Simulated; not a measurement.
Cost and result up the ladder for C10H11BOs (relaxed from a model of OsCp(C5H4BH2), whose bonding it doesn't keep) (23 atoms). Charge 0, multiplicity 1. Geometry: r2SCAN-D4/def2-SVP.

| atom | x (Å) | y (Å) | z (Å) |
| --- | --- | --- | --- |
| Os1 | 0.038 | -0.146 | 0.136 |
| C2 | 1.931 | -1.277 | 0.408 |
| C3 | 2.190 | 0.118 | 0.621 |
| C4 | 1.883 | 0.812 | -0.594 |
| C5 | 1.442 | -0.163 | -1.564 |
| C6 | 1.479 | -1.453 | -0.943 |
| H7 | 2.050 | -2.069 | 1.148 |
| H8 | 2.553 | 0.569 | 1.544 |
| H9 | 1.984 | 1.883 | -0.765 |
| H10 | 1.151 | 0.045 | -2.593 |
| H11 | 1.207 | -2.399 | -1.410 |
| C12 | -1.851 | 0.886 | -0.072 |
| B13 | -1.247 | 1.706 | -1.216 |
| C14 | -1.371 | 1.061 | 1.292 |
| C15 | -1.286 | -0.219 | 1.922 |
| C16 | -1.725 | -1.211 | 0.978 |
| C17 | -2.080 | -0.544 | -0.235 |
| H18 | -1.386 | 1.333 | -2.361 |
| H19 | -0.740 | 2.782 | -0.982 |
| H20 | -1.087 | 2.015 | 1.738 |
| H21 | -0.940 | -0.419 | 2.937 |
| H22 | -1.765 | -2.286 | 1.161 |
| H23 | -2.429 | -1.021 | -1.151 |

The program on 2 threads of AMD EPYC 7R13 on a shared host and a share (18 GiB) of an NVIDIA H100 80GB HBM3. Times are rough, and most runs start from the orbitals of an earlier one. PBE0-D4/def2-TZVP serves as the yardstick here, not as an exact answer. Differences are given only for rows in sets of like size (and for xTB, whose basis is part of the method), since another set adds its own error. Binding counts from free atoms at the same level (Os quintet, C triplet, H doublet, B doublet; other spins of the atoms weren't run), without zero-point energy or a counterpoise term.

In the def2 sets Os takes a core potential; there is no spin–orbit coupling. B3LYP takes the VWN-RPA correlation. HSE06 is defined as in plane-wave codes, on full-range PBE exchange. Correlated methods freeze 11 core orbitals; core or outer-core shells of Os are correlated, in sets that lack core-valence functions. The rows differ in basis, and correlated rows in double-zeta sets carry the largest basis error. Single mean-field runs in def2-TZVP are fitted with def2-universal-jkfit.

Correlated methods converge slowly with the basis, most of all in double-zeta sets.

```tsv
level	functions	wall time	binding energy per atom (eV)	difference from PBE0-D4/def2-TZVP (eV)	remarks
B3LYP-D4/def2-TZVP	447	4.2 s	4.86	-0.13	–
PBE0-D4/def2-TZVP	447	4.7 s	4.99	0.00	–
PBE0-D4/def2-SVP	241	4.9 s	5.03	–	–
PBE-D4/def2-TZVP (with forces)	447	6 s	5.09	0.10	–
HSE06-D4/def2-TZVP	447	6 s	4.99	0.00	–
r2SCAN-D4/def2-TZVP (with forces)	447	6 s	4.94	-0.05	–
B97M-V/def2-TZVP	447	6.5 s	4.91	-0.08	–
PBE-D4/def2-SVP	241	7.5 s	5.13	–	–
MP2/def2-TZVP	447	10 s	4.98	0.00	test for broken spin undecided
CCSD(T)/def2-SVP	241	12 s	4.71	–	test for broken spin undecided
```
